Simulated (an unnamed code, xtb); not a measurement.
# Relaxing a trial structure of C2H9SSi+

The starting geometry of this gas-phase singlet was built from a drawn formula by distance geometry and a force field; its bonds are those of `C[SH](C)[SiH2+]`.

```yaml
atoms:
  - { symbol: C, position_ang: [-0.7858, -0.6108, -1.6846] }
  - { symbol: C, position_ang: [0.1401, 1.7596, -0.5761] }
  - { symbol: S, position_ang: [-0.2657, 0.1325, -0.1540] }
  - { symbol: Si, position_ang: [-1.9051, 0.1477, 1.1950] }
  - { symbol: H, position_ang: [-1.0799, -1.6440, -1.4500] }
  - { symbol: H, position_ang: [0.0933, -0.5773, -2.3697] }
  - { symbol: H, position_ang: [-1.6447, -0.0506, -2.0823] }
  - { symbol: H, position_ang: [0.7716, -0.5458, 0.3247] }
  - { symbol: H, position_ang: [0.9429, 1.7767, -1.2638] }
  - { symbol: H, position_ang: [-0.7081, 2.2462, -1.0021] }
  - { symbol: H, position_ang: [0.4809, 2.2778, 0.3517] }
  - { symbol: H, position_ang: [-3.0669, -0.5604, 0.5592] }
  - { symbol: H, position_ang: [-2.2500, 1.4811, 1.5299] }
```

Problem. Predict what becomes of its bonds when it is optimised with r2SCAN-D4/def2-SVP.

Solution. It keeps its bonds, and is `C[SH](C)[SiH2+]`.

The energy falls by 1.85 eV over 20 steps:

```
step  E − E(last) (eV)
   1             1.848
   3             0.258
   5             0.168
   7             0.128
   9             0.117
  12             0.059
  14             0.025
  16             0.002
  18             0.000
  20             0.000
```

Final geometry (Å):

```xyz
13

C    -0.8568   -0.5098   -1.7592
C     0.2900    1.7925   -0.4962
S    -0.5024    0.2115   -0.1183
Si   -2.0247    0.4335    1.6367
H    -1.2389   -1.5229   -1.5706
H     0.0539   -0.5185   -2.3750
H    -1.6488    0.1169   -2.1935
H     0.5776   -0.5481    0.2315
H     1.0554    1.6511   -1.2707
H    -0.5159    2.4581   -0.8380
H     0.7177    2.1673    0.4439
H    -2.3944   -0.9846    1.2080
H    -2.7899    1.0857    0.4791
```

From the same start GFN2-xTB ends elsewhere, in pieces: C2H7S + H2Si.

The end wasn't checked by frequencies. Run with the unnamed code, 110 s on 1 thread of Arm Neoverse V1, on a shared host.
